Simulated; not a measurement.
Species: H₄BSSi, SMILES `[SiH3][B-]S` (charge -1, multiplicity 3).

Q: Give a relaxed geometry from PBE0-D3(BJ)/def2-TZVPD.

A: Several could match; the one computed here: the end point of this relaxation (other conformers can exist; outside a Z-matrix the atoms follow the SMILES, hydrogens last).
Z-matrix (Å, degrees):
```
Si
H 1 1.5069
H 1 1.5207 2 102.61
H 1 1.5209 2 102.00 3 104.48
B 1 1.9435 2 113.02 4 126.86
S 5 1.8279 1 132.77 2 166.99
H 6 1.3583 5 103.25 1 88.47
```
